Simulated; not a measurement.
Results of a calculation; reference values are marked as such.
Re, configuration [Xe] 4f14 5d5 6s2.

Level of theory: scalar-relativistic Kohn-Sham, revPBE, spin-polarised, spherical densities, point nucleus; open shells are filled with parallel spins first (spin-orbit coupling, left out, can overturn this in heavy ions) (a radial shooting solver on a logarithmic mesh with Libxc functionals).

Energy parts (hartree):
part                       energy
total                 -16692.7269
kinetic                18451.0290
electron-nucleus      -41326.3477
Hartree                 6513.4991
exchange-correlation    -330.9074

Orbitals (lengths in bohr, moments of r in powers of bohr):
orbital  occ.  eigenvalue (hartree)      <r^2>
1s up       1             -2633.783  0.0004477
1s down     1             -2633.783  0.0004477
2s up       1             -456.6317   0.006873
2s down     1             -456.6232   0.006873
2p up       3             -398.4222   0.005708
2p down     3             -398.4154   0.005708
3s up       1             -105.7048    0.04455
3s down     1             -105.7024    0.04455
3p up       3             -88.54476    0.04539
3p down     3             -88.54194    0.04539
3d up       5             -69.11649    0.03764
3d down     5             -69.11079    0.03764
4s up       1             -22.04893     0.2190
4s down     1             -22.04140     0.2190
4p up       3             -16.42161     0.2497
4p down     3             -16.41479     0.2497
4d up       5              -9.36745     0.2896
4d down     5              -9.35943     0.2893
4f up       7              -1.54200     0.4235
4f down     7              -1.52577     0.4152
5s up       1              -3.14853      1.215
5s down     1              -3.07423      1.195
5p up       3              -1.75535      1.670
5p down     3              -1.65616      1.638
5d up       5              -0.23488      4.322
5d down     0              -0.12049      5.319
6s up       1              -0.23975      10.19
6s down     1              -0.17290      12.46
6p up       0              -0.05635      24.92

The highest occupied level is 6s down at -4.705 eV. The density falls to 0.001 e/bohr^3 at r = 4.68 bohr.

The calculation behind this needed 0.29 s of wall time on one thread (processor not recorded).
